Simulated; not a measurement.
All-electron atom: the lawrencium ion Lr101+ in [He].

Calculated with a radial shooting solver on a logarithmic mesh with Libxc functionals: non-relativistic Kohn-Sham, LDA (Slater exchange, Perdew-Wang correlation), spin-polarised, spherical densities, point nucleus; relativity is left out, which matters for an element this heavy.

Energy parts (eV):
| part | energy |
|---|---|
| total | -286697.96 |
| kinetic | 286690.34 |
| electron-nucleus | -575371.89 |
| Hartree | 3489.49 |
| exchange-correlation | -1505.90 |

Orbitals (lengths in bohr, moments of r in powers of bohr):
orbital,occ.,eigenvalue (eV),<1/r>
1s,2,-141853.9,102.6

The highest occupied level is 1s at -141854 eV. The electron density at the nucleus is 6.906e+05 e/bohr^3.

Run time: the run behind this needed 0.04 s (wall time) on one thread (processor not recorded).
